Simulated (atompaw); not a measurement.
Pseudopotential generation for Th: PAW (atompaw), PBE, scalar-relativistic.

atompaw 4.2.0.5 was run on this input:

```
Th 90
GGA-PBE scalarrelativistic loggrid 2001 logderivrange -6 5 276
7 7 6 5 0 0
7 0 0.5
7 1 0
6 2 2
5 3 0
0 0 0
c
c
c
c
c
v
v
c
c
c
c
v
v
c
c
c
v
c
v
3
3.00 2.55 2.50 1.85
n
n
y
0.8
n
y
-0.45
n
custom rrkj vanderbiltortho sinc
4 0 ultrasoft
2.45
3.00
3.00
3.00
3.00
3.00
3.00
2.15
PWSCFOUT
UPFDX 0.0125d0 UPFXMIN -7.d0 UPFZMESH 90.d0
END
```

Command:

```bash
atompaw < Th.input > Th.log
```

The program printed (summary file):

```
Completed calculations for Th (AE)

 Exchange-correlation type: GGA, Perdew-Burke-Ernzerhof

 Radial integration grid is logarithmic
 r0 =   7.6967525E-05 h =   6.9270773E-03   n =      2001 rmax =   8.0000000E+01

 Scalar relativistic calculation

 AEatom converged in  32 iterations
   nz     =  90.00
   delta  =       8.075942160896E-15

 All Electron Orbital energies:
  n  l      occupancy      energy
  1  0      2.0000000E+00 -8.0902421E+03
  2  0      2.0000000E+00 -1.5007489E+03
  3  0      2.0000000E+00 -3.7665555E+02
  4  0      2.0000000E+00 -9.5224116E+01
  5  0      2.0000000E+00 -2.1512408E+01
  6  0      2.0000000E+00 -4.0607888E+00
  7  0      5.0000000E-01 -8.9427958E-01
  2  1      6.0000000E+00 -1.2553171E+03
  3  1      6.0000000E+00 -3.0816641E+02
  4  1      6.0000000E+00 -7.2843155E+01
  5  1      6.0000000E+00 -1.4698568E+01
  6  1      6.0000000E+00 -2.4000614E+00
  7  1      0.0000000E+00 -5.7476752E-01
  3  2      1.0000000E+01 -2.4691970E+02
  4  2      1.0000000E+01 -4.9690981E+01
  5  2      1.0000000E+01 -7.3717164E+00
  6  2      2.0000000E+00 -8.5974184E-01
  4  3      1.4000000E+01 -2.4904309E+01
  5  3      0.0000000E+00 -9.6330733E-01

 Total energy
   Total                    :   -52894.32776195931365

 ---
 Completed calculations for Th (SC)

 Exchange-correlation type: GGA, Perdew-Burke-Ernzerhof

 Radial integration grid is logarithmic
 r0 =   7.6967525E-05 h =   6.9270773E-03   n =      2001 rmax =   8.0000000E+01

 Scalar relativistic calculation

 SCatom converged in   4 iterations
   nz     =  90.00
   delta  =       1.272222516276E-15

 Valence Electron Orbital energies:
  n  l      occupancy      energy
   6  0      2.0000000E+00 -4.0607888E+00
   7  0      5.0000000E-01 -8.9427958E-01
   6  1      6.0000000E+00 -2.4000613E+00
   7  1      0.0000000E+00 -5.7476752E-01
   6  2      2.0000000E+00 -8.5974183E-01
   5  3      0.0000000E+00 -9.6330733E-01

 Total energy
   Total                    :   -52894.32776195752376
   Valence                  :     -964.74796589569200

 PAW parameters:
       lmax =            3
         rc =    3.0207180299907508
        irc =         1528
   rc_shape =    2.5580368224112431
    rc_vloc =    2.5054246330928955
    rc_core =    1.8600125811281614
   Vloc: Non norm-conserving form with l= 4;e=   0.0000E+00
   Projector type: RRKJ pseudization + Vanderbilt ortho.
   Sinc^2 compensation charge shape zeroed at   2.5580E+00

 Number of basis functions     8
 No.   n  nodes  l      Energy         Cp coeff         Occ
  1    6    5    0   -0.4060789E+01  0.2002135E+00  0.2000000E+01
  2    7    6    0   -0.8942796E+00  0.3605701E+01  0.5000000E+00
  3    6    4    1   -0.2400061E+01 -0.2801067E+01  0.6000000E+01
  4    7    5    1   -0.5747675E+00 -0.2126779E+01  0.0000000E+00
  5    6    3    2   -0.8597418E+00 -0.2584960E+02  0.2000000E+01
  6  999    4    2    0.8000000E+00 -0.9110560E+00  0.0000000E+00
  7    5    1    3   -0.9633073E+00 -0.4091858E+01  0.0000000E+00
  8  999    2    3   -0.4500000E+00 -0.4362663E+00  0.0000000E+00

 Eigenvalues of overlap operator (in the basis of projectors):
    1        3.40658876E-02
    2        5.24046151E-02
    3        2.24206391E-01
    4        1.25650089E+00
    5        1.12928787E+01
    6        1.68958125E+01
    7        2.15164665E+01
    8        2.82408484E+01

 Orbital leakage outside PAW augmentation regions
   orb  is_core?  %out_of_sphere
   1 0    T           0.00
   2 0    T           0.00
   3 0    T           0.00
   4 0    T           0.00
   5 0    T           0.00
   6 0    F           0.72
   7 0    F          71.90
   2 1    T           0.00
   3 1    T           0.00
   4 1    T           0.00
   5 1    T           0.00
   6 1    F           4.68
   7 1    F          90.28
   3 2    T           0.00
   4 2    T          -0.00
   5 2    T           0.00
   6 2    F          37.11
   4 3    T           0.00
   5 3    F           4.65

 Summary of PAW energies
   Total valence energy     :   -964.74792345096546
   Smooth energy            :      9.18293594388052
   One center               :   -973.93085939484592
   Smooth kinetic           :     17.30672833428433
   Vloc energy              :     -6.53314148500882
   Smooth exch-corr         :    -14.05371171342638
   One-center xc            :   -892.33589086714346
```

The run took about 11 s on one core of a shared server CPU.
